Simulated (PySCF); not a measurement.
Compound: C4H7F3O.
InChI=1S/C4H7F3O/c1-8-3-2-4(5,6)7/h2-3H2,1H3

Torsions of this conformer, `[CH3:1][O:2][CH2:3][CH2:4][C:5]([F:6])([F:7])[F:8]`: C1–O2–C3–C4 180°, O2–C3–C4–C5 180°, C3–C4–C5–F6 60°.

The closed-shell ground state was solved at several levels (PySCF, density fitting, gas phase, non-relativistic). One conformer (not necessarily the lowest) at the GFN2-xTB geometry, without solvent, vibrations or thermal averaging.

```tsv
level	basis functions	HOMO (eV)	LUMO (eV)	gap (eV)	dipole (D)
PBE0/pcSseg-1	171	-7.75	1.41	9.16	2.30
B3LYP/def2-SVPD	228	-7.66	0.30	7.96	2.35
```

Q: Estimate the row for B3LYP/pcJ-1, a basis of 286 functions; the other rows only guide the guess.

A: HOMO -7.50 eV, LUMO 1.10 eV, gap 8.60 eV, dipole 2.29 D.

Q: Over all these levels, which gives the widest orbital gap and which the narrowest?

A: PBE0/pcSseg-1 (global hybrid, 25 % exact exchange) has the widest, 9.16 eV, and B3LYP/def2-SVPD (global hybrid, 20 % exact exchange) the narrowest, 7.96 eV. Functional and basis both differ between the two, so the spread mixes both effects.

Q: How far do the dipole and the HOMO energy spread over the levels?

A: The dipole runs from 2.29 to 2.35 D (mean 2.31 D) and the HOMO from -7.75 to -7.50 eV.

Wall time of the runs with 15 atoms in the input: PBE0/pcSseg-1 NMR shielding, 21 s; TDDFT B3LYP/def2-SVPD, 37 s; B3LYP/pcJ-1 indirect spin-spin coupling, 70 s. They ran on one thread (processor not recorded). This isn't a like-for-like benchmark.
